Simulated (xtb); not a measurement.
xtb input (GFN2-xTB):

```bash
xtb mol.xyz --gfn 2 --ohess tight --chrg 0 --uhf 1
```
mol.xyz:
```
5

F      2.02077881    -0.06679301    -0.19079735
B      0.58714165    -0.08146882    -0.11454351
N     -0.52478047    -0.63948873     0.68921390
C     -1.46502212     0.10256184     0.25020576
O     -0.57815072     0.74452105    -0.60351021
```

End of the output:

```
           -------------------------------------------------
          | TOTAL ENERGY              -15.008123335570 Eh   |
          | TOTAL ENTHALPY            -14.985935272797 Eh   |
          | TOTAL FREE ENERGY         -15.018134278238 Eh   |
Note: The following floating-point exceptions are signalling: IEEE_DENORMAL
normal termination of xtb
          | GRADIENT NORM               0.000086193401 Eh/α |
          | HOMO-LUMO GAP               3.075665821698 eV   |
           -------------------------------------------------

------------------------------------------------------------------------
------------------------------------------------------------------------
 total:
 SCF:
 ANC optimizer:
 analytical hessian:
```
